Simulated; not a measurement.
Reactions of GeH10Si3, SMILES `[SiH3][SiH2][SiH2][GeH3]`.

Gas-phase electronic energies from the program, PBE0-D4/def2-TZVP geometries. CCSD(T)/CBS adds triple-zeta CCSD(T) − MP2 to the extrapolated MP2 energy (def2 sets, frozen cores). This one scheme is used for every species, atoms too. DFT in def2-TZVPP. No spin–orbit coupling; open shells (•) take unrestricted orbitals. Spin–orbit coupling would lower the free atoms: a little for Si; clearly for Ge. def2 core potentials past Kr. Bonds to Ga, Ge, Te are less sure, by a few kJ/mol each and by 10 to 20 or more in all where they break to atoms, as the def2 sets lack core-valence functions. Scalar relativity is left out up to krypton. Each species was taken in one conformer, which may not be the lowest.

| reaction | HF/CBS(def2) (kJ/mol) | ωB97M-V (kJ/mol) | PBE0-D4 (kJ/mol) |
| --- | --- | --- | --- |
| `[SiH3][SiH2][SiH2][GeH3]` → Ge• + 10 H• + 3 Si• | 2987 | 3903 | 3866 |
| `[SiH3][SiH2][SiH2][GeH3]` + `[NH2][GaH2]` → `[GaH2][NH][SiH2][SiH2][GeH3]` + SiH₄ | -44 | -49 | -34 |
| `[SiH3][SiH2][SiH2][GeH3]` + `[NH2][Al]([Cl])[Cl]` → `[Cl][Al]([Cl])[GeH3]` + `N[SiH2][SiH2][SiH3]` | 41 | 47 | 48 |
| `[SiH3][SiH2][SiH2][GeH3]` + `[SiH3][GeH2][SiH3]` → `[SiH3][GeH2][SiH2][SiH2][GeH3]` + `[SiH3][SiH3]` | 3 | -3 | -3 |
| `[SiH3][SiH2][SiH2][GeH3]` + `N[SiH2][GeH3]` → `[SiH3][SiH2][SiH2][SiH2][GeH3]` + `[NH2][GeH3]` | 58 | 52 | 45 |
| `[SiH3][SiH2][SiH2][GeH3]` + `CN[SiH3]` → `C[N]([SiH3])[GeH3]` + `[SiH3][SiH2][SiH3]` | 4 | 16 | 28 |
| `[SiH3][SiH2][SiH2][GeH3]` → `[SiH3][SiH2][GeH3]` + `[SiH2]` | 214 | 237 | 266 |
| `[SiH3][SiH2][SiH2][GeH3]` + H₂Te → `[GeH3][TeH]` + `[SiH3][SiH2][SiH3]` | -58 | -40 | -36 |
| `[SiH3][SiH2][SiH2][GeH3]` + `N[SiH2]F` → `F[SiH2]N[SiH3]` + `[SiH3][SiH2][GeH3]` | -65 | -45 | -28 |
| `[SiH3][SiH2][SiH2][GeH3]` + `[SiH3]S` → `[SiH3][S][GeH3]` + `[SiH3][SiH2][SiH3]` | -41 | -28 | -22 |

(1) Give the CCSD(T)/CBS values in the same order. (Best estimate.)

Largest T1 diagnostic: 0.014, for `[NH2][GaH2]`.

Answers

(1) The program gave: 3933, -46, 50, -3, 49, 15, 246, -40, -43, -26 kJ/mol.

Wall-clock times of runs on species here (3 to 17 atoms): PBE0-D4/def2-TZVPP single point (24 runs), 0.25 to 20 s each on 2 to 8 threads, plus one NVIDIA H100 GPU for 3 of the runs; PBE0-D4/def2-TZVP vibrational analysis (21 runs), 0.9 s to 9.5 min each on 2 to 8 threads, plus one NVIDIA H100 GPU for 2 of the runs. They ran on various AMD EPYC, Arm Neoverse and Intel Xeon processors (where recorded). Some hosts and some GPUs were shared, so the times are rough. The program was a development build.
